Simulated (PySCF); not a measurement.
HOMO–LUMO gap of the Kohn–Sham levels of molecules with a metal or metalloid centre, at PBE and at B3LYP.

Values in eV, from PySCF. Where two bases are given, the first is that of PBE. B3LYP is a level with its own limits.

| system | basis | PBE | B3LYP | PBE − B3LYP |
|---|---|---|---|---|
| Ti(OMe)4 singlet | def2-SVP | 4.71 | 6.77 | -2.06 |
| Sn(Me)(Cl)3 singlet | def2-TZVP | 4.35 | 6.04 | -1.69 |
| Al(F)2(GeH3) singlet | def2-TZVP | 5.38 | 6.87 | -1.49 |
| C[Si](O)(O)OB(O)O singlet | def2-TZVP | 6.73 | 8.49 | -1.76 |
| C[Si](C)(C)C[SiH](Cl)Cl singlet | def2-SVP | 6.90 | 8.66 | -1.77 |
| Ga(Me)(SH)2 singlet | def2-TZVP | 4.64 | 6.11 | -1.47 |
| Si(OH)2(OSiH3)2 singlet | def2-TZVP | 6.10 | 8.00 | -1.90 |
| C[SiH2][Si](F)(F)F singlet | def2-TZVP | 6.46 | 8.20 | -1.74 |
| Si(CF3)(H)(Me)2 singlet | def2-TZVP | 7.39 | 9.25 | -1.86 |
| Se(GeH3)(OSiH3) singlet | def2-TZVP | 2.81 | 4.54 | -1.72 |
| Si(Me)2(OMe)(SeH) singlet | def2-TZVP | 4.98 | 6.49 | -1.51 |
| Sn(H)3(NHMe) singlet | def2-TZVP | 4.17 | 5.82 | -1.66 |
| Bi(OMe)(TeH)2 singlet | def2-TZVP | 2.79 | 4.00 | -1.22 |
| Al(Cl)2(SeH) singlet | def2-TZVP | 4.62 | 6.08 | -1.46 |
| B(F)2(SiMe3) singlet | def2-TZVP | 5.27 | 7.16 | -1.90 |
| Si(CCH)3(F) singlet | def2-TZVP | 4.77 | 6.42 | -1.64 |
| B(H)(Et)2 singlet | def2-TZVP | 5.08 | 7.02 | -1.95 |
| Si(Me)3(SMe) singlet | def2-SVP | 5.35 | 7.00 | -1.66 |
| Si(H)(OH)2(OMe) singlet | def2-TZVP | 6.54 | 8.42 | -1.88 |
| Si(Cl)(F)2(nPr) singlet | def2-TZVP | 7.63 | 9.37 | -1.74 |
| F[SiH2]CC[Si](F)(F)F singlet | def2-TZVP | 6.59 | 8.39 | -1.79 |
| Al(Me)(OMe)(SeH) singlet | def2-TZVP | 4.97 | 6.39 | -1.43 |
| Si(CF3)(Cl)2(Me) singlet | def2-TZVP | 6.69 | 8.69 | -1.99 |
| Mg(iPr)(OH) singlet | def2-TZVP | 3.75 | 5.11 | -1.36 |

The mean difference from B3LYP is -1.69 eV (median -1.73) and the mean absolute one 1.69 eV (median 1.73); PBE lies above in 0 and below in 24 of 24 cases. It is closest for Bi(OMe)(TeH)2 singlet (-1.22), Mg(iPr)(OH) singlet (-1.36), Al(Me)(OMe)(SeH) singlet (-1.43) and furthest off for Ti(OMe)4 singlet (-2.06), Si(CF3)(Cl)2(Me) singlet (-1.99), B(H)(Et)2 singlet (-1.95).
